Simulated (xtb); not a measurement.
CsF (SMILES [F][Cs]), singlet, geometry from GFN2-xTB (such geometries of metal compounds can be far from the true shape).

xtb was given this input:
```
$ xtb mol.xyz --gfn 1 --alpb ch2cl2 --json

# file mol.xyz
2

Cs    -0.00000000    -0.00000000    -0.32413647
F      0.00000000     0.00000000     1.98083399
```

### Question
Predict the total energy from GFN1-xTB with ALPB(ch2cl2) (xtb).

### Answer
-5.4637 Eh

### Question
What is the computed dipole moment (GFN1-xTB with ALPB(ch2cl2))?

### Answer
9.65 D

### Question
Predict the HOMO-LUMO gap from GFN1-xTB with ALPB(ch2cl2).

### Answer
1.66 eV

### Question
Estimate the partial charges in atom order that GFN1-xTB with ALPB(ch2cl2) returns for this input.

### Answer
Cs1 0.73, F2 -0.73
